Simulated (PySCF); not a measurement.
**Field gradients at the hydrogen positions**

Species: C₇H₆F₆.
Structure used (PBE0-D3(BJ)/def2-SVP), in Å, numbered top down from 1:
```xyz
19
C7H6F6 angstrom
C     -1.7371   -2.0758   -0.5461
C     -1.8261   -0.6887   -0.0377
F     -3.0918   -0.3490    0.2280
C     -0.8526    0.2219    0.1755
C      0.5478   -0.0716   -0.0866
C      1.5736    0.7664    0.1110
C      2.9812    0.3796   -0.1849
F      3.5224    1.1904   -1.1022
F      3.7460    0.4696    0.9107
F      3.0884   -0.8719   -0.6454
C     -1.2338    1.5816    0.6889
F     -0.5966    1.8446    1.8553
F     -0.8512    2.5377   -0.1913
H     -2.3600   -2.1734   -1.4494
H     -2.1440   -2.7707    0.2054
H     -0.7124   -2.3747   -0.7876
H      0.7828   -1.0640   -0.4785
H      1.4505    1.7775    0.5016
H     -2.3159    1.6784    0.8569
```

Level: PBE0/pcSseg-1 (PySCF, non-relativistic); Q(2H) = 0.00286 b; rigid geometry, the same for H and D, with no vibrational averaging.

Question: Rank these positions by the coupling χzz of a deuteron there, largest first.
A. H19 (methine hydrogen)
B. H14 (methyl hydrogen)
C. H18 (vinylic hydrogen)

Answer: C (200 kHz), B (192 kHz), A (178 kHz).

Question: Give the electric field gradient Vzz (the principal value of largest size), its asymmetry and the 2H coupling at each hydrogen.

Answer: 
| atom | bonded to | bond length (Å) | Vzz (au) | η | χzz (kHz) |
| --- | --- | --- | --- | --- | --- |
| H14 | C1 | 1.102 | 0.2857 | 0.04 | 192 |
| H15 | C1 | 1.101 | 0.2860 | 0.04 | 192 |
| H16 | C1 | 1.094 | 0.2980 | 0.06 | 200 |
| H17 | C5 | 1.093 | 0.2980 | 0.09 | 200 |
| H18 | C6 | 1.091 | 0.2980 | 0.11 | 200 |
| H19 | C11 | 1.099 | 0.2652 | 0.02 | 178 |

Question: How does χzz go with the bond length over the 6 C–H bonds?

Answer: A straight-line fit has a slope of -12.6 kHz for each 0.01 Å, with a correlation coefficient of -0.68, over lengths from 1.091 to 1.102 Å.

Isolated species at its PBE0-D3(BJ)/def2-SVP geometry (one conformer only). These gradients aren't converged with respect to the basis.

The PBE0/pcSseg-1 NMR shielding run behind this (19 atoms in its input) took 30 s of wall time on 2 threads of AMD EPYC 7B13, with a peak memory of 2 GiB. The host was shared, so the time is rough.
